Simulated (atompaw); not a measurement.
**Scattering properties, PAW (atompaw) potential for potassium**

K, PAW, made with atompaw 4.2.0.5 (PBE, scalar-relativistic). Core [Ne], reference 3s2 3p6 4s1 4p0. Waves: 3s (bound): rc 2.25 bohr; 4s (bound): rc 2.90 bohr; 3p (bound): rc 2.25 bohr; 4p (bound, empty): rc 2.90 bohr; 3d channel at 0.25 Ry: rc 2.40 bohr; 3d channel at 1.75 Ry: rc 2.90 bohr. Local part: ultrasoft scheme with l = 3 at 0 Ry, radius 2.70 bohr. Core correction: smooth core density matched at 1.80 bohr. Augmentation charge: sinc compensation charge, radius 2.35 bohr; PAW radius 2.90 bohr; waves and projectors: custom rrkj gramschmidtortho.

The phase is arctan(r·u′/u) with u = r·R(r), unwrapped; energies in Ry, scanned from -5 to 5 Ry. A pole is an energy at which the radial function vanishes at the test radius. The pseudo phase is shifted by a multiple of π to meet the all-electron one at the reference energy, and phase errors are pseudo minus all-electron; the curves can meet again beyond the range given. Levels narrower than the energy grid can be missing from the lists of poles.

| channel | radius (bohr) | reference energy (Ry) | poles, all-electron | poles, pseudo | unbroken range about the reference energy with phases within 0.05 rad | phase error 1 Ry above the reference energy (rad) |
| --- | --- | --- | --- | --- | --- | --- |
| s | 2.91 | -0.17 | -2.54, 2.60 | -2.54, 2.23 | below 2.4 | -0.028 |
| p | 2.91 | -0.06 | -1.26, 3.37 | -1.26, 3.94 | below 0.9 | +0.052 |
| d | 2.91 | 0.25 | 0.68, 4.45 | 0.68, 4.96 | the whole range | +0.001 |

Phases in the p channel:

```tsv
E (Ry)	all-electron	pseudo
-5.00	1.410	1.411
-4.76	1.405	1.407
-4.52	1.400	1.402
-4.28	1.395	1.396
-4.04	1.389	1.390
-3.80	1.382	1.383
-3.56	1.374	1.376
-3.32	1.365	1.367
-3.08	1.354	1.356
-2.84	1.342	1.343
-2.60	1.325	1.327
-2.36	1.304	1.306
-2.12	1.271	1.273
-1.88	1.210	1.212
-1.64	1.015	1.018
-1.40	-1.143	-1.143
-1.16	-1.663	-1.662
-0.92	-1.762	-1.762
-0.68	-1.821	-1.821
-0.44	-1.874	-1.874
-0.20	-1.934	-1.934
0.04	-2.012	-2.012
0.28	-2.126	-2.125
0.52	-2.315	-2.309
0.76	-2.661	-2.637
1.00	-3.245	-3.183
1.24	-3.826	-3.753
1.48	-4.168	-4.108
1.72	-4.354	-4.304
1.96	-4.465	-4.422
2.20	-4.538	-4.498
2.44	-4.591	-4.553
2.68	-4.631	-4.593
2.92	-4.663	-4.625
3.16	-4.691	-4.651
3.40	-4.715	-4.673
3.64	-4.737	-4.691
3.88	-4.759	-4.708
4.12	-4.780	-4.724
4.36	-4.802	-4.738
4.60	-4.826	-4.752
4.84	-4.853	-4.766
```

Run time: the atompaw run behind this took 3.4 s of wall time on one thread (processor not recorded).
